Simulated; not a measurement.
`F[SiH2]F` + `N=C(N)S` → `N=C(S)N[SiH2]F` + H–F  (ligand exchange at the Si–F bond)

Computed with an electronic-structure code on PBE0-D4/def2-TZVP structures; ΔE is electronic, products minus reactants. CCSD(T)/CBS adds triple-zeta CCSD(T) − MP2 to the extrapolated MP2 energy (def2 sets, frozen cores). This one scheme is used for every species. One conformer a species, not always the lowest.

`F[SiH2]F`:

Cartesian coordinates in Å:
```
F -0.257 -0.794 -1.311
Si 0.022 0.050 0.002
F -0.450 -0.811 1.247
H 1.474 0.276 0.113
H -0.789 1.280 -0.051
```

`N=C(N)S`:

Cartesian coordinates in Å:
```
N 1.199 -0.725 -0.753
C 0.271 -0.070 -0.196
N -0.709 -0.688 0.537
S 0.129 1.708 -0.287
H 1.913 -0.122 -1.146
H -0.681 -1.694 0.464
H -1.631 -0.287 0.490
H -0.492 1.879 0.892
```

`N=C(S)N[SiH2]F`:

Cartesian coordinates in Å:
```
N -1.164 -0.825 -0.455
C -0.515 0.231 -0.703
S -0.842 1.475 -1.940
N 0.578 0.545 0.068
Si 0.982 -0.405 1.460
F 1.571 -1.833 1.073
H -2.006 -0.934 -1.006
H -1.686 0.724 -2.661
H 1.193 1.265 -0.276
H -0.188 -0.595 2.332
H 2.077 0.354 2.107
```

H–F:

Z-matrix (Å, degrees):
```
F
H 1 0.920
```

```csv
species,CCSD(T)/CBS(def2) energy (Eh)
`F[SiH2]F`,-489.99391
`N=C(N)S`,-547.62645
`N=C(S)N[SiH2]F`,-937.19478
H–F,-100.39570
```

Problem. Work out ΔE.

Solution. ΔE = (-937.19478) + (-100.39570) − (-489.99391) − (-547.62645) = 0.02988 Eh = +0.81 eV.

Largest T1 diagnostic among the species: 0.014.

In def2-TZVPP, CCSD(T) changes the Hartree–Fock value by −0.23 eV (the triples alone add −0.03 eV) and MP2 changes it by −0.25 eV. The D4 term adds −0.13 eV with B3LYP and −0.07 eV with PBE0; it sums over pairs of atoms, weighted by their polarisabilities, and B3LYP, whose exchange is more repulsive, gets the larger term.

B3LYP here is the variant with VWN-RPA as its local correlation; programs differ in this.

Wall-clock times of runs on species here (2 to 11 atoms): PBE0-D4/def2-TZVPP single point (4 runs), 0.15 to 3.3 s each; PBE0-D4/def2-TZVP vibrational analysis (3 runs), 1.2 to 29 s each; CCSD(T)/def2-TZVPP single point (4 runs), 0.25 s to 4.3 min each; PBE0-D4/def2-TZVP relaxation (4 runs), 0.76 to 41 s each. They ran on 2 to 4 threads of Arm Neoverse V2 or Intel Xeon 6975P-C (where recorded). Some hosts were shared, so the times are rough. The program was a development build.
